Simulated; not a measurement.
Ac XXXII, configuration [Kr] 4d10 4f12. Method: scalar-relativistic Kohn-Sham, PBE, spin-unpolarised, spherical densities, point nucleus; computed with a radial shooting solver on a logarithmic mesh with Libxc functionals.

Unscreened Slater integrals over Kohn-Sham orbitals (eV). Empty in this configuration: 5s.

F0(4f,4f): 69.947
F2(4f,4f): 36.571
F4(4f,4f): 23.739
F6(4f,4f): 17.326
F0(4f,4d): 67.996
F2(4f,4d): 34.004
F4(4f,4d): 22.099
G1(4f,4d): 36.717
G3(4f,4d): 24.680
G5(4f,4d): 17.938
F0(4f,4p): 68.879
F2(4f,4p): 34.954
G2(4f,4p): 29.020
G4(4f,4p): 20.894
F0(4f,4s): 71.225
G3(4f,4s): 25.880
F0(4f,5s): 46.133
G3(4f,5s): 5.3718
F0(4d,4d): 67.154
F2(4d,4d): 34.325
F4(4d,4d): 23.238
F0(4d,4p): 67.917
F2(4d,4p): 34.944
G1(4d,4p): 43.923
G3(4d,4p): 27.898
F0(4d,4s): 69.975
G2(4d,4s): 34.925
F0(4d,5s): 45.877
G2(4d,5s): 5.4856
F0(4p,4p): 68.848
F2(4p,4p): 35.981
F0(4p,4s): 70.954
G1(4p,4s): 47.705
F0(4p,5s): 46.117
G1(4p,5s): 4.5685
F0(4s,4s): 73.350
F0(4s,5s): 46.686
G0(4s,5s): 3.2575
F0(5s,5s): 38.556

Derived for the open shells (J is the average intra-shell exchange parameter used in DFT+U). 4f: F4/F2 = 0.649, F6/F2 = 0.474, J = (286 F2 + 195 F4 + 250 F6)/6435 = 3.018 eV.

Run time: the calculation behind this took 0.14 s of wall time on one thread (processor not recorded).
